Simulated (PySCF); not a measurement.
**ORD: `[C@@H]1(C(N)=O)OCO[C@@H](F)O1`, C4H6FNO4**

Geometry:
| atom | x (Å) | y (Å) | z (Å) |
| --- | --- | --- | --- |
| N1 | 2.030 | 0.922 | -1.106 |
| C2 | 1.514 | 1.299 | 0.071 |
| O3 | 1.917 | 2.204 | 0.755 |
| C4 | 0.294 | 0.440 | 0.475 |
| O5 | 0.608 | -0.919 | 0.313 |
| C6 | -0.516 | -1.704 | 0.576 |
| O7 | -1.593 | -1.353 | -0.271 |
| C8 | -1.865 | -0.014 | -0.206 |
| F9 | -2.433 | 0.266 | 1.025 |
| O10 | -0.778 | 0.794 | -0.391 |
| H11 | 2.837 | 1.403 | -1.467 |
| H12 | 1.664 | 0.121 | -1.590 |
| H13 | 0.013 | 0.659 | 1.519 |
| H14 | -0.825 | -1.601 | 1.631 |
| H15 | -0.261 | -2.739 | 0.344 |
| H16 | -2.614 | 0.230 | -0.968 |

The calculation used TDDFT B3LYP/def2-SVPD circular dichroism and optical rotation, one conformer, gas phase in PySCF. Geometry: GFN2-xTB.

The molecule is flexible and this is one conformer; a measurement averages over conformers. States above about 7.7 eV lie in this functional's continuum (it starts at minus the energy of the highest occupied orbital, well below the true ionisation energy for most functionals) and depend on the basis.

Stereocentres: C4 R, C8 R.

(1) What is the specific rotation at 633, 589.3, 546, 436, 405, 365, 355 nm?

(2) And for the mirror image at 589.3 nm?

(3) What is the molar rotation [Φ] = [α]·M/100 of the geometry above at 589.3 nm?

Answers

(1) [α] in deg dm⁻¹ (g/mL)⁻¹:
| λ (nm) | origin-invariant length gauge | modified velocity gauge | length gauge (centre of mass) | isotropic polarisability (au) |
| --- | --- | --- | --- | --- |
| 633 | +7.8 | +9.8 | +6.9 | 71.1 |
| 589.3 | +8.6 | +11.1 | +7.6 | 71.3 |
| 546 | +9.5 | +12.5 | +8.3 | 71.6 |
| 436 | +10.5 | +16.0 | +8.5 | 72.7 |
| 405 | +9.3 | +16.1 | +7.0 | 73.1 |
| 365 | +4.0 | +13.4 | +0.9 | 74.0 |
| 355 | +1.3 | +11.7 | -2.0 | 74.2 |

(2) -8.6 deg dm⁻¹ (g/mL)⁻¹ (origin-invariant length gauge): the same size and the opposite sign.

(3) With M = 151.09 g/mol, +13.0 deg cm² dmol⁻¹ (origin-invariant length gauge).

The first excitation lies at 5.52 eV (225 nm) with R = -2.2 × 10⁻⁴⁰ esu² cm² (velocity form).

Time and hardware: the PySCF run behind this (16 atoms in its input) took 1.7 min on one thread of Intel Xeon at 2.6 GHz, with a peak memory of 1.1 GiB. The host was shared, so the time is rough.
